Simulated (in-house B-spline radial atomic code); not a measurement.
Ionisation energies along the 25-electron series, configuration 1s2 2s2 2p6 3s2 3p6 3d3/2(4) 3d5/2(3), as differences of self-consistent energies. Dirac energy differences include first-order Breit, QED and recoil terms. NIST's values go from ground level to ground level; the uncertainty of those that are theory runs from under 0.1 % in few-electron ions to several per cent in heavy many-electron ones. Computed with an all-electron radial atomic-structure program (B-spline basis): Dirac-Hartree-Fock, jj configuration that fills j = l - 1/2 first, finite nuclei.

A number in brackets counts the electrons of a j subshell.

| ion | configuration after | ionisation energy (eV) | IE/(q+1)² (eV) | -ε less Coulomb ΔSCF (eV) | Breit and QED recoil part (eV) | tabulated value (eV) | tabulated kind | computed minus tabulated (eV) |
| --- | --- | --- | --- | --- | --- | --- | --- | --- |
| At60+ | [Ar] 3d3/2(4) 3d5/2(2) | 6440.6 | 1.7309 | 3.0747 | -4.3591 | 6445 | tabulated theory | -4 |
| Rn61+ | [Ar] 3d3/2(4) 3d5/2(2) | 6640.9 | 1.7276 | 3.0733 | -4.5756 | 6646 | tabulated theory | -5 |
| Fr62+ | [Ar] 3d3/2(4) 3d5/2(2) | ? | ? | ? | ? | ? | tabulated theory | ? |
| Ra63+ | [Ar] 3d3/2(4) 3d5/2(2) | 7050.6 | 1.7213 | 3.0701 | -5.0297 | 7056 | tabulated theory | -5 |
| Ac64+ | [Ar] 3d3/2(4) 3d5/2(2) | ? | ? | ? | ? | ? | tabulated theory | ? |
| Th65+ | [Ar] 3d3/2(4) 3d5/2(2) | 7472.6 | 1.7155 | 3.0665 | -5.5122 | 7480 | tabulated theory | -7 |
| Pa66+ | [Ar] 3d3/2(4) 3d5/2(2) | 7688.1 | 1.7127 | 3.0646 | -5.7644 | 7690 | tabulated theory | -2 |
| U67+ | [Ar] 3d3/2(4) 3d5/2(2) | 7906.8 | 1.7099 | 3.0625 | -6.0241 | 7910 | tabulated theory | -3 |
| Np68+ | [Ar] 3d3/2(4) 3d5/2(2) | 8128.5 | 1.7073 | 3.0604 | -6.2912 | 8130 | tabulated theory | -2 |
| Pu69+ | [Ar] 3d3/2(4) 3d5/2(2) | 8353.3 | 1.7047 | 3.0581 | -6.5662 | 8360 | tabulated theory | -7 |
| Am70+ | [Ar] 3d3/2(4) 3d5/2(2) | 8581.1 | 1.7023 | 3.0558 | -6.8489 | 8590 | tabulated theory | -9 |
| Cm71+ | [Ar] 3d3/2(4) 3d5/2(2) | 8812.0 | 1.6999 | 3.0532 | -7.1393 | 8820 | tabulated theory | -8 |
| Bk72+ | [Ar] 3d3/2(4) 3d5/2(2) | 9046.0 | 1.6975 | 3.0506 | -7.4379 | 9050 | tabulated theory | -4 |
| Cf73+ | [Ar] 3d3/2(4) 3d5/2(2) | 9283.1 | 1.6952 | 3.0479 | -7.7446 | 9290 | tabulated theory | -7 |
| Es74+ | [Ar] 3d3/2(4) 3d5/2(2) | 9523.3 | 1.693 | 3.0451 | -8.0595 | 9530 | tabulated theory | -7 |
| Fm75+ | [Ar] 3d3/2(4) 3d5/2(2) | 9766.5 | 1.6909 | 3.0421 | -8.3828 | 9770 | tabulated theory | -4 |
| Md76+ | [Ar] 3d3/2(4) 3d5/2(2) | ? | ? | ? | ? | ? | tabulated theory | ? |
| No77+ | [Ar] 3d3/2(4) 3d5/2(2) | 10262.2 | 1.6868 | 3.0358 | -9.0548 | 10270 | tabulated theory | -8 |
| Lr78+ | [Ar] 3d3/2(4) 3d5/2(2) | 10514.7 | 1.6848 | 3.0324 | -9.4038 | 10520 | tabulated theory | -5 |
| Rf79+ | [Ar] 3d3/2(4) 3d5/2(2) | 10770.2 | 1.6828 | 3.0289 | -9.7616 | 10780 | tabulated theory | -10 |

(1) Fill in the row of Fr62+.

(2) Fill in the row of Ac64+.

(3) Fill in the row of Md76+.

Answers

(1) ionisation energy (eV): 6844.2; IE/(q+1)² (eV): 1.7244; -ε less Coulomb ΔSCF (eV): 3.0717; Breit and QED recoil part (eV): -4.7991; tabulated value (eV): 6849; computed minus tabulated (eV): -5.

(2) ionisation energy (eV): 7260.0; IE/(q+1)² (eV): 1.7184; -ε less Coulomb ΔSCF (eV): 3.0683; Breit and QED recoil part (eV): -5.2673; tabulated value (eV): 7265; computed minus tabulated (eV): -5.

(3) ionisation energy (eV): 10012.8; IE/(q+1)² (eV): 1.6888; -ε less Coulomb ΔSCF (eV): 3.039; Breit and QED recoil part (eV): -8.7145; tabulated value (eV): 10020; computed minus tabulated (eV): -7.

Cost: 40 timed runs behind this needed 0.23 to 0.74 s of wall time each (median 0.37 s), on one thread (processor not recorded).
